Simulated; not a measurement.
Job for hexamethyldisiloxane (C6H18OSi2), SMILES C[Si](C)(C)O[Si](C)(C)C, PBE-D3(BJ)/def2-SVP.

Input:
```yaml
crystal:
  periodic: [false, false, false]
  atoms:
    - {symbol: C, position_ang: [-0.52841093, -2.66338731, -1.51079385]}
    - {symbol: Si, position_ang: [-0.00153154, -1.58022232, -0.07273414]}
    - {symbol: C, position_ang: [1.73347753, -2.03117285, 0.49731323]}
    - {symbol: C, position_ang: [-1.21312867, -1.74085164, 1.36044913]}
    - {symbol: O, position_ang: [0.00000001, 0.00000000, -0.61379529]}
    - {symbol: Si, position_ang: [0.00153154, 1.58022231, -0.07273414]}
    - {symbol: C, position_ang: [0.52841100, 2.66338731, -1.51079383]}
    - {symbol: C, position_ang: [-1.73347755, 2.03117285, 0.49731317]}
    - {symbol: C, position_ang: [1.21312861, 1.74085165, 1.36044917]}
    - {symbol: H, position_ang: [-0.53728973, -3.72874510, -1.22702671]}
    - {symbol: H, position_ang: [-1.53981372, -2.39323570, -1.85513791]}
    - {symbol: H, position_ang: [0.16073870, -2.54308557, -2.36231022]}
    - {symbol: H, position_ang: [1.78624858, -3.08095895, 0.83066948]}
    - {symbol: H, position_ang: [2.05126521, -1.39301297, 1.33776866]}
    - {symbol: H, position_ang: [2.46007689, -1.89805029, -0.32077037]}
    - {symbol: H, position_ang: [-1.26639155, -2.77969069, 1.72619377]}
    - {symbol: H, position_ang: [-0.91142166, -1.10342281, 2.20807941]}
    - {symbol: H, position_ang: [-2.22743298, -1.43714218, 1.05418198]}
    - {symbol: H, position_ang: [1.53981379, 2.39323570, -1.85513785]}
    - {symbol: H, position_ang: [0.53728977, 3.72874509, -1.22702669]}
    - {symbol: H, position_ang: [-0.16073861, 2.54308556, -2.36231023]}
    - {symbol: H, position_ang: [-1.78624862, 3.08095895, 0.83066940]}
    - {symbol: H, position_ang: [-2.46007688, 1.89805028, -0.32077048]}
    - {symbol: H, position_ang: [-2.05126527, 1.39301297, 1.33776857]}
    - {symbol: H, position_ang: [1.26639148, 2.77969069, 1.72619382]}
    - {symbol: H, position_ang: [2.22743293, 1.43714219, 1.05418207]}
    - {symbol: H, position_ang: [0.91142157, 1.10342281, 2.20807945]}
basis:
  gaussian:
    orbitals: def2-SVP
hamiltonian:
  xc: pbe
  dispersion: d3bj
relax: {f_tol: 0.002, max_steps: 200}
```

Output:

```
WARN dft: RAYON_NUM_THREADS=2 ignored (pool sized by the plan → 2); use --threads N
Functional definition: PBE
integrals: 0.27 GiB planned
2527 factors; their error is unknown
mean field: 1.31 GiB planned
mean field evaluation 1: about -24254.3874 eV, gradient 1.3e2 eV
mean field evaluation 2: about -24209.6368 eV, gradient 1.8e2 eV
mean field evaluation 4: about -24291.1502 eV, gradient 1.4e1 eV
mean field evaluation 8: about -24291.5578 eV, gradient 3.6e-1 eV
mean field evaluation 16: about -24291.4322 eV, gradient 3.2e-4 eV
mean field -24291.43222941 eV, -892.6936691066 hartree, gradient 6.2e-5 eV, S^2 0.000000; 0 other end points of the search recorded, 0 dependent functions left out
the calculation of the forces begins
reference -24291.43228132 eV, -892.6936710142 hartree; 45, 45 occupied and 179, 179 virtual orbitals, 2527 factors
relax step   1: F+E_penalty+E_count = -24292.15805294 eV  Δ(F+E_penalty+E_count) = +0.000e0 eV  max|allowed force component| = 3.090e-1 eV/Å  Δτ_max = 0.0000 Å  (31 SCF iters, accepted)
these checks for a lower state are left out or cut short: starts, cluster_reference, orbital_swaps, neighbouring_geometries, increment
integrals: 0.27 GiB planned
2527 factors; their error is unknown
mean field: 1.30 GiB planned
mean field -24291.45514251 eV, -892.6945111477 hartree, gradient 2.5e-5 eV, S^2 0.000000; 0 other end points of the search recorded, 0 dependent functions left out
the calculation of the forces begins
reference -24291.45519453 eV, -892.6945130593 hartree; 45, 45 occupied and 179, 179 virtual orbitals, 2527 factors
relax step   2: F+E_penalty+E_count = -24292.17745467 eV  Δ(F+E_penalty+E_count) = -1.940e-2 eV  max|allowed force component| = 1.811e-1 eV/Å  Δτ_max = 0.0160 Å  (31 SCF iters, accepted)
these checks for a lower state are left out or cut short: starts, cluster_reference, orbital_swaps, neighbouring_geometries, increment
integrals: 0.27 GiB planned
2527 factors; their error is unknown
mean field: 1.30 GiB planned
mean field evaluation 32: about -24291.4611 eV, gradient 1.3e-4 eV
mean field -24291.46109427 eV, -892.6947298708 hartree, gradient 2.6e-5 eV, S^2 0.000000; 0 other end points of the search recorded, 0 dependent functions left out
the calculation of the forces begins
reference -24291.46114639 eV, -892.6947317861 hartree; 45, 45 occupied and 179, 179 virtual orbitals, 2527 factors
relax step   3: F+E_penalty+E_count = -24292.18073740 eV  Δ(F+E_penalty+E_count) = -3.283e-3 eV  max|allowed force component| = 5.818e-2 eV/Å  Δτ_max = 0.0097 Å  (31 SCF iters, accepted)
these checks for a lower state are left out or cut short: starts, cluster_reference, orbital_swaps, neighbouring_geometries, increment
integrals: 0.27 GiB planned
2527 factors; their error is unknown
mean field: 1.30 GiB planned
mean field -24291.46035140 eV, -892.6947025708 hartree, gradient 2.6e-5 eV, S^2 0.000000; 0 other end points of the search recorded, 0 dependent functions left out
the calculation of the forces begins
reference -24291.46040348 eV, -892.6947044847 hartree; 45, 45 occupied and 179, 179 virtual orbitals, 2527 factors
relax step   4: F+E_penalty+E_count = -24292.18103405 eV  Δ(F+E_penalty+E_count) = -2.966e-4 eV  max|allowed force component| = 3.710e-2 eV/Å  Δτ_max = 0.0113 Å  (31 SCF iters, accepted)
these checks for a lower state are left out or cut short: starts, cluster_reference, orbital_swaps, neighbouring_geometries, increment
integrals: 0.27 GiB planned
2527 factors; their error is unknown
mean field: 1.30 GiB planned
mean field -24291.45932493 eV, -892.6946648486 hartree, gradient 2.6e-5 eV, S^2 0.000000; 0 other end points of the search recorded, 0 dependent functions left out
the calculation of the forces begins
reference -24291.45937696 eV, -892.6946667609 hartree; 45, 45 occupied and 179, 179 virtual orbitals, 2527 factors
relax step   5: F+E_penalty+E_count = -24292.18130645 eV  Δ(F+E_penalty+E_count) = -2.724e-4 eV  max|allowed force component| = 7.700e-3 eV/Å  Δτ_max = 0.0170 Å  (30 SCF iters, accepted)
these checks for a lower state are left out or cut short: starts, cluster_reference, orbital_swaps, neighbouring_geometries, increment
integrals: 0.27 GiB planned
2527 factors; their error is unknown
mean field: 1.30 GiB planned
mean field -24291.45888350 eV, -892.6946486264 hartree, gradient 1.0e-5 eV, S^2 0.000000; 0 other end points of the search recorded, 0 dependent functions left out
the calculation of the forces begins
reference -24291.45893552 eV, -892.6946505381 hartree; 45, 45 occupied and 179, 179 virtual orbitals, 2527 factors
relax step   6: F+E_penalty+E_count = -24292.18134339 eV  Δ(F+E_penalty+E_count) = -3.694e-5 eV  max|allowed force component| = 1.462e-2 eV/Å  Δτ_max = 0.0074 Å  (25 SCF iters, accepted)
these checks for a lower state are left out or cut short: starts, cluster_reference, orbital_swaps, neighbouring_geometries, increment
integrals: 0.27 GiB planned
2527 factors; their error is unknown
mean field: 1.30 GiB planned
mean field evaluation 64: about -24291.4586 eV, gradient 2.5e-5 eV
mean field -24291.45859463 eV, -892.6946380107 hartree, gradient 2.5e-5 eV, S^2 0.000000; 0 other end points of the search recorded, 0 dependent functions left out
the calculation of the forces begins
reference -24291.45864664 eV, -892.6946399219 hartree; 45, 45 occupied and 179, 179 virtual orbitals, 2527 factors
relax step   7: F+E_penalty+E_count = -24292.18136814 eV  Δ(F+E_penalty+E_count) = -2.475e-5 eV  max|allowed force component| = 5.140e-3 eV/Å  Δτ_max = 0.0050 Å  (24 SCF iters, accepted)
these checks for a lower state are left out or cut short: starts, cluster_reference, orbital_swaps, neighbouring_geometries, increment
integrals: 0.27 GiB planned
2527 factors; their error is unknown
mean field: 1.30 GiB planned
mean field -24291.45868826 eV, -892.6946414515 hartree, gradient 2.6e-5 eV, S^2 0.000000; 0 other end points of the search recorded, 0 dependent functions left out
the calculation of the forces begins
reference -24291.45874027 eV, -892.6946433628 hartree; 45, 45 occupied and 179, 179 virtual orbitals, 2527 factors
relax step   8: F+E_penalty+E_count = -24292.18137780 eV  Δ(F+E_penalty+E_count) = -9.656e-6 eV  max|allowed force component| = 9.200e-4 eV/Å  Δτ_max = 0.0014 Å  (23 SCF iters, accepted)
integrals: 0.27 GiB planned
2527 factors; their error is unknown
mean field: 1.30 GiB planned
mean field -24291.45868826 eV, -892.6946414515 hartree, gradient 2.6e-5 eV, S^2 0.000000; 1 other end points of the search recorded, 0 dependent functions left out
the calculation of the forces begins
reference -24291.45874027 eV, -892.6946433628 hartree; 45, 45 occupied and 179, 179 virtual orbitals, 2527 factors
Total energy: -24292.18142981 eV, -892.7212017135 hartree
Atom 0 at    -0.532904    -2.684696    -1.507748 Å, force    -0.000262     0.000227    -0.000265 eV/Å
Atom 1 at    -0.000586    -1.582780    -0.077804 Å, force    -0.000606     0.000669     0.000188 eV/Å
Atom 2 at     1.741477    -2.033125     0.493107 Å, force     0.000883    -0.000466    -0.000322 eV/Å
Atom 3 at    -1.212902    -1.731716     1.364851 Å, force    -0.000542    -0.000678     0.000868 eV/Å
Atom 4 at     0.000000     0.000000    -0.654803 Å, force     0.000000     0.000000    -0.000916 eV/Å
Atom 5 at     0.000586     1.582780    -0.077804 Å, force     0.000606    -0.000669     0.000188 eV/Å
Atom 6 at     0.532904     2.684696    -1.507748 Å, force     0.000262    -0.000227    -0.000265 eV/Å
Atom 7 at    -1.741477     2.033125     0.493107 Å, force    -0.000883     0.000466    -0.000322 eV/Å
Atom 8 at     1.212902     1.731716     1.364851 Å, force     0.000542     0.000678     0.000868 eV/Å
Atom 9 at    -0.537799    -3.753790    -1.210979 Å, force     0.000020     0.000148     0.000128 eV/Å
Atom 10 at    -1.552731    -2.418994    -1.853135 Å, force     0.000607     0.000145    -0.000168 eV/Å
Atom 11 at     0.157213    -2.570594    -2.368388 Å, force    -0.000611    -0.000230     0.000098 eV/Å
Atom 12 at     1.791981    -3.087252     0.836666 Å, force     0.000110     0.000560    -0.000461 eV/Å
Atom 13 at     2.066701    -1.385769     1.333084 Å, force     0.000050    -0.000076    -0.000164 eV/Å
Atom 14 at     2.470152    -1.908427    -0.333894 Å, force     0.000182    -0.000153     0.000237 eV/Å
Atom 15 at    -1.266266    -2.775676     1.737724 Å, force    -0.000093     0.000920     0.000051 eV/Å
Atom 16 at    -0.906540    -1.087383     2.214973 Å, force     0.000323    -0.000153     0.000113 eV/Å
Atom 17 at    -2.234495    -1.427194     1.057929 Å, force    -0.000116    -0.000516     0.000154 eV/Å
Atom 18 at     1.552731     2.418994    -1.853135 Å, force    -0.000607    -0.000145    -0.000168 eV/Å
Atom 19 at     0.537799     3.753790    -1.210979 Å, force    -0.000020    -0.000148     0.000128 eV/Å
Atom 20 at    -0.157213     2.570594    -2.368388 Å, force     0.000611     0.000230     0.000098 eV/Å
Atom 21 at    -1.791981     3.087252     0.836666 Å, force    -0.000110    -0.000560    -0.000461 eV/Å
Atom 22 at    -2.470152     1.908427    -0.333894 Å, force    -0.000182     0.000153     0.000237 eV/Å
Atom 23 at    -2.066701     1.385769     1.333084 Å, force    -0.000050     0.000076    -0.000164 eV/Å
Atom 24 at     1.266266     2.775676     1.737725 Å, force     0.000093    -0.000920     0.000051 eV/Å
Atom 25 at     2.234495     1.427194     1.057929 Å, force     0.000116     0.000516     0.000154 eV/Å
Atom 26 at     0.906540     1.087383     2.214973 Å, force    -0.000323     0.000153     0.000113 eV/Å
Dipole moment:     0.000000     0.000000     0.134771 e Å
```

Self-consistency was reached.

Cost: around 100 core-seconds (rough).
